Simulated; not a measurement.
The numbers below are computed, except where a source is named.
Es51+, configuration [Kr] 4d10 4f2.

Level of theory: scalar-relativistic Kohn-Sham, PBE, spin-polarised, spherical densities, finite nucleus; open shells are filled with parallel spins first (spin-orbit coupling, left out, can overturn this in heavy ions); Fermi nuclear charge, rms radius 5.85 fm (estimated from 0.836 A^(1/3) + 0.57 fm) (a radial shooting solver on a logarithmic mesh with Libxc functionals).

Energy parts (eV):
part                       energy
total                  -871138.39
kinetic                1068502.28
electron-nucleus      -2115605.45
Hartree                 187837.72
exchange-correlation    -11872.93

Orbitals (lengths in bohr, moments of r in powers of bohr; r(max) is where P^2 peaks):
1s up: occ. 1; eigenvalue (eV) -141463.4; r(max) 0.007065
1s down: occ. 1; eigenvalue (eV) -141463.4; r(max) 0.007065
2s up: occ. 1; eigenvalue (eV) -29220.88; r(max) 0.04297
2s down: occ. 1; eigenvalue (eV) -29220.73; r(max) 0.04297
2p up: occ. 3; eigenvalue (eV) -24075.75; r(max) 0.03756
2p down: occ. 3; eigenvalue (eV) -24075.60; r(max) 0.03756
3s up: occ. 1; eigenvalue (eV) -9348.169; r(max) 0.1220
3s down: occ. 1; eigenvalue (eV) -9344.128; r(max) 0.1220
3p up: occ. 3; eigenvalue (eV) -7936.297; r(max) 0.1265
3p down: occ. 3; eigenvalue (eV) -7931.870; r(max) 0.1265
3d up: occ. 5; eigenvalue (eV) -6861.416; r(max) 0.1037
3d down: occ. 5; eigenvalue (eV) -6857.986; r(max) 0.1037
4s up: occ. 1; eigenvalue (eV) -4051.796; r(max) 0.2635
4s down: occ. 1; eigenvalue (eV) -4046.259; r(max) 0.2635
4p up: occ. 3; eigenvalue (eV) -3554.952; r(max) 0.2817
4p down: occ. 3; eigenvalue (eV) -3549.982; r(max) 0.2817
4d up: occ. 5; eigenvalue (eV) -3132.201; r(max) 0.2789
4d down: occ. 5; eigenvalue (eV) -3127.189; r(max) 0.2790
4f up: occ. 2; eigenvalue (eV) -2752.579; r(max) 0.2298
4f down: occ. 0; eigenvalue (eV) -2746.323; r(max) 0.2300

The highest occupied level is 4f up at -2752.6 eV. Spin moment in Bohr magnetons: 2. The density falls to 0.001 e/bohr^3 at r = 0.84 bohr. For comparison, the ionisation energy in NIST's Atomic Spectra Database is 2760 eV (theoretical). In exact Kohn-Sham theory the highest level is minus the ionisation energy, but local and semilocal functionals leave it too shallow, through self-interaction and a potential that decays too fast; potentials with the right tail come closer. Summed over all electrons, <r^2> = 2.226 bohr^2, which gives a Langevin (diamagnetic) susceptibility term of -1.76 x 10^-6 cm^3/mol. The electron density at the nucleus is 1.254e+07 e/bohr^3 (large components only).

The calculation behind this needed 0.26 s (wall time) on one thread (processor not recorded).
